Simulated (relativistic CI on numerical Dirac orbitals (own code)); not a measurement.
## Energy levels of Np51+

These numbers are calculated, not measured: Dirac-Coulomb-Breit CI, separate exchange-only KLI orbitals for each configuration, model QED (radiative potential, 1s self-energy scaled to tabulated hydrogen-like ionisation energies), unscaled Slater integrals (own radial code, finite nucleus).

Configuration list (outside the closed core [Ar] 3d10): 4s2.4p6.4d6, 4s2.4p6.4d5.4f, 4s2.4p5.4d7, 4s2.4p4.4d8, 4s.4p6.4d7, 4s.4p6.4d6.4f, 4p6.4d8, 4s.4p5.4d8, 4s2.4p6.4d5.5s, 4s2.4p6.4d5.5d, 4s2.4p4.4d7.5s, 4s2.4p6.4d4.5s2, 4s.4p6.4d6.5s, 4s2.4p6.4d5.6s, 4p6.4d7.5s, 4s.4p6.4d5.5s2. Levels of other configurations are missing.

The lowest level is 4s2.4p6.4d6 3F_4, with 42 % of that term; Hund's rules for 4s2.4p6.4d6 give 5D with J = 4, of which the calculation keeps J, while another term leads.

| No. | Configuration | Term | J | E (cm⁻¹) | % | Landé g | jj configuration (%) |
| --- | --- | --- | --- | --- | --- | --- | --- |
| 1 | 4s2.4p6.4d6 | 3F | 4 | 0 | 42 | 1.224 | 4d5/2^2 (99) |
| 2 | 4s2.4p6.4d6 | 3P | 2 | 32005 | 37 | 1.242 | 4d5/2^2 (99) |
| 3 | 4s2.4p6.4d6 | 3P | 0 | 114513 | 57 |  | 4d5/2^2 (97) |
| 4 | 4s2.4p6.4d6 | 5D | 3 | 448800 | 57 | 1.321 | 4d3/2^3 4d5/2^3 (99) |
| 5 | 4s2.4p6.4d6 | 5D | 4 | 454804 | 46 | 1.186 | 4d3/2^3 4d5/2^3 (99) |
| 6 | 4s2.4p6.4d6 | 5D | 1 | 468449 | 43 | 1.243 | 4d3/2^3 4d5/2^3 (99) |
| 7 | 4s2.4p6.4d6 | 3G | 5 | 495081 | 62 | 1.130 | 4d3/2^3 4d5/2^3 (100) |
| 8 | 4s2.4p6.4d6 | 3H | 6 | 499084 | 64 | 1.099 | 4d3/2^3 4d5/2^3 (100) |
| 9 | 4s2.4p6.4d6 | 3F | 2 | 519849 | 46 | 1.003 | 4d3/2^3 4d5/2^3 (99) |
| 10 | 4s2.4p6.4d6 | 3D | 3 | 529290 | 34 | 1.073 | 4d3/2^3 4d5/2^3 (99) |
| 11 | 4s2.4p6.4d6 | 3P | 0 | 564201 | 59 |  | 4d3/2^3 4d5/2^3 (96) |
| 12 | 4s2.4p6.4d6 | 3P | 1 | 588847 | 71 | 1.256 | 4d3/2^3 4d5/2^3 (99) |
| 13 | 4s2.4p6.4d6 | 1G | 4 | 593013 | 48 | 1.053 | 4d3/2^3 4d5/2^3 (99) |
| 14 | 4s2.4p6.4d6 | 3D | 2 | 594792 | 27 | 1.117 | 4d3/2^3 4d5/2^3 (97) |
| 15 | 4s2.4p6.4d6 | 3F | 3 | 598498 | 57 | 1.057 | 4d3/2^3 4d5/2^3 (100) |
| 16 | 4s2.4p6.4d6 | 5D | 2 | 921266 | 66 | 1.425 | 4d3/2^2 4d5/2^4 (99) |
| 17 | 4s2.4p6.4d6 | 5D | 0 | 932019 | 66 |  | 4d3/2^2 4d5/2^4 (99) |
| 18 | 4s2.4p6.4d6 | 3H | 4 | 952562 | 42 | 1.105 | 4d3/2^2 4d5/2^4 (99) |
| 19 | 4s2.4p6.4d6 | 5D | 3 | 962778 | 35 | 1.203 | 4d3/2^2 4d5/2^4 (98) |
| 20 | 4s2.4p6.4d6 | 3H | 5 | 975833 | 62 | 1.088 | 4d3/2^2 4d5/2^4 (100) |
| 21 | 4s2.4p6.4d6 | 1I | 6 | 995088 | 64 | 1.052 | 4d3/2^2 4d5/2^4 (100) |
| 22 | 4s2.4p6.4d6 | 3F | 3 | 1002239 | 43 | 0.986 | 4d3/2^2 4d5/2^4 (99) |
| 23 | 4s2.4p6.4d6 | 3D | 1 | 1004926 | 51 | 0.979 | 4d3/2^2 4d5/2^4 (98) |
| 24 | 4s2.4p6.4d6 | 1G | 4 | 1022004 | 48 | 1.043 | 4d3/2^2 4d5/2^4 (99) |
| 25 | 4s2.4p6.4d6 | 3F | 2 | 1024103 | 35 | 1.052 | 4d3/2^2 4d5/2^4 (99) |
| 26 | 4s2.4p6.4d6 | 3F | 2 | 1074177 | 64 | 0.896 | 4d3/2^2 4d5/2^4 (99) |
| 27 | 4s2.4p6.4d6 | 3F | 4 | 1099881 | 61 | 1.153 | 4d3/2^2 4d5/2^4 (99) |
| 28 | 4s2.4p6.4d6 | 1D | 2 | 1170867 | 74 | 1.034 | 4d3/2^2 4d5/2^4 (98) |
| 29 | 4s2.4p6.4d6 | 1S | 0 | 1248273 | 78 |  | 4d3/2^2 4d5/2^4 (97) |
| 30 | 4s2.4p6.4d6 | 3P | 1 | 1424822 | 58 | 1.494 | 4d3/2 4d5/2^5 (99) |
| 31 | 4s2.4p6.4d6 | 1G | 4 | 1486601 | 34 | 1.032 | 4d3/2 4d5/2^5 (99) |
| 32 | 4s2.4p6.4d6 | 3P | 2 | 1508068 | 28 | 1.170 | 4d3/2 4d5/2^5 (98) |
| 33 | 4s2.4p6.4d6 | 3F | 3 | 1519474 | 36 | 1.065 | 4d3/2 4d5/2^5 (99) |
| 34 | 4s2.4p6.4d6 | 3P | 0 | 1957932 | 62 |  | 4d5/2^6 (99) |
| 35 | 4d5(2F).4f | 3H° | 4 | 2242355 | 20 | 1.041 | 4d5/2 4f5/2 (96) |
| 36 | 4d5(2D).4f | 3F° | 3 | 2255986 | 18 | 1.069 | 4d5/2 4f5/2 (95) |
| 37 | 4d5(2F).4f | 3F° | 2 | 2276008 | 24 | 1.024 | 4d5/2 4f5/2 (96) |
| 38 | 4d5(2D).4f | 3H° | 5 | 2299808 | 18 | 1.078 | 4d5/2 4f5/2 (91) |
| 39 | 4d5(4P).4f | 5D° | 1 | 2302446 | 24 | 1.112 | 4d5/2 4f5/2 (91) |
| 40 | 4d5(2D).4f | 3P° | 0 | 2320466 | 42 |  | 4d5/2 4f5/2 (95) |
| 41 | 4p5.4d7(4F) | 5G° | 6 | 2357758 | 55 | 1.249 | 4p3/2^3 4d5/2^3 (89) |
| 42 | 4p5.4d7(2G) | 3G° | 5 | 2373784 | 37 | 1.215 | 4p3/2^3 4d5/2^3 (81) |
| 43 | 4p5.4d7(2P) | 3D° | 3 | 2386292 | 42 | 1.231 | 4p3/2^3 4d5/2^3 (83) |
| 44 | 4p5.4d7(2P) | 3P° | 2 | 2392643 | 18 | 1.228 | 4p3/2^3 4d5/2^3 (49) |
| 45 | 4d5(2D).4f | 3F° | 4 | 2396204 | 21 | 1.189 | 4d5/2 4f7/2 (73) |

Energies count from the lowest computed level; ° marks odd parity. Percentages are summed over parent terms; the parents shown are those of the largest component, closed shells are left out there. Filled j subshells are mostly left out of the jj labels.

The mean weight of the leading LS term, summed over parents, in these 45 levels is 46 %, and that of the leading jj configuration (from the same eigenvectors) 95 %, so the LS labels are nominal.

At this charge energies of transitions that change n are usually good to better than 1 %, and those within a shell (Δn = 0) to a few per cent.

LS names give the leading component of a level, which can be under half, so a name can repeat, a term be missing and a line seem to break the LS rules.

The calculation behind this took 2.1 s (wall time) on one thread (processor not recorded).
